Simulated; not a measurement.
Reaction (ligand exchange at the Al–O bond): `C[O][Al]([CH3])[F]` + HI → `[CH3][Al]([F])[I]` + CH₃OH

Program: an electronic-structure code. Geometries: PBE0-D4/def2-TZVP. ΔE: electronic, gas phase. CCSD(T)/CBS is the MP2 limit (def2-TZVPP, def2-QZVPP) plus CCSD(T) − MP2 in def2-TZVPP, frozen cores. This one scheme is used for every species. Functionals use def2-TZVPP. B3LYP here is the variant with VWN-RPA as its local correlation; programs differ in this. def2 core potentials past Kr. For I outer-core shells are correlated without core-valence functions, which leaves a few kJ/mol of doubt a bond. One conformer a species, not always the lowest.

| species | B3LYP energy (Eh) |
| --- | --- |
| `C[O][Al]([CH3])[F]` | -497.60454 |
| HI | -298.40577 |
| `[CH3][Al]([F])[I]` | -680.23489 |
| CH₃OH | -115.77851 |

(1) Work out ΔE.

Largest T1 diagnostic among the species: 0.012.

Answers

(1) ΔE = (-680.23489) + (-115.77851) − (-497.60454) − (-298.40577) = -0.00309 Eh = -8.1 kJ/mol. CCSD(T)/CBS gives -19.6 kJ/mol.

Leaving LDA and LC-ωPBE aside and taking each functional with its dispersion term where it has one, the values, not all of them listed here, spread over 20.2 kJ/mol, from HSE06-D4 to CAM-B3LYP-D4. LDA lies +7.2 kJ/mol from PBE without D4. From BLYP to BHLYP (50 % exact exchange), in def2-TZVPP and without D4, ΔE moves by −6.2 kJ/mol.

Wall-clock times of runs on species here (2 to 11 atoms): PBE0-D4/def2-TZVPP single point (4 runs), 0.35 to 2 s each; PBE0-D4/def2-TZVP vibrational analysis (4 runs), 3.6 s to 1.7 min each. They ran on 2 to 4 threads of Arm Neoverse V2 (where recorded). Some hosts were shared, so the times are rough. The program was a development build.
